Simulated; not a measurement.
All-electron atom: Cn in [Rn] 5f14 6d10 7s2 (a chosen configuration; the ground configuration is not known). Calculated with a radial shooting solver on a logarithmic mesh with Libxc functionals: scalar-relativistic Kohn-Sham, TASK exchange with Perdew-Wang LDA correlation, spin-polarised, spherical densities, finite nucleus; meta-GGA in the generalised Kohn-Sham scheme; Fermi nuclear charge, rms radius 6.07 fm (estimated from 0.836 A^(1/3) + 0.57 fm).

Radial electron density D(r) = 4 pi r^2 rho(r):

```
   r/bohr * D(r) (the largest magnitude, 234, reaches the edge; | marks zero)
0.0006111 |         *
0.0007114 |          *
0.0008282 |            *
0.0009719 |               *
 0.001131 |                 *
 0.001317 |                    *
 0.001546 |                       *
   0.0018 |                          *
 0.002095 |                             *
 0.002458 |                                *
 0.002862 |                                   *
 0.003359 |                                     *
  0.00391 |                                       *
 0.004552 |                                        *
 0.005342 |                                         *
 0.006219 |                                        *
 0.007239 |                                       *
 0.008496 |                                     *
  0.00989 |                                   *
  0.01151 |                                  *
  0.01351 |                                  *
  0.01573 |                                    *
  0.01831 |                                        *
  0.02149 |                                              *
  0.02502 |                                                   *
  0.02912 |                                                      *
  0.03418 |                                                      *
  0.03979 |                                                  *
  0.04632 |                                             *
  0.05436 |                                           *
  0.06328 |                                            *
  0.07426 |                                                  *
  0.08645 |                                                      *
   0.1006 |                                                     *
   0.1181 |                                             *
   0.1375 |                                      *
   0.1601 |                                     *
   0.1878 |                                        *
   0.2187 |                                          *
   0.2546 |                                     *
   0.2987 |                          *
   0.3478 |                  *
   0.4049 |                *
   0.4751 |                 *
   0.5531 |                *
   0.6439 |             *
   0.7556 |         *
   0.8797 |       *
    1.024 |     *
    1.202 |    *
    1.399 |  *
    1.642 | *
    1.911 | *
    2.225 |*
    2.611 |*
     3.04 *
    3.539 *
    4.153 *
    4.835 *
    5.628 *
    6.605 *
    7.689 *
```

D(r) has 5 maxima, at r = 0.00521, 0.0310, 0.0907, 0.213, 0.491 bohr, and minima at 0.0122, 0.0552, 0.154, 0.405 bohr, inside which lie 1.77, 10.50, 30.17, 62.78 electrons.

The calculation behind this took 0.48 s (wall time) on one thread (processor not recorded).
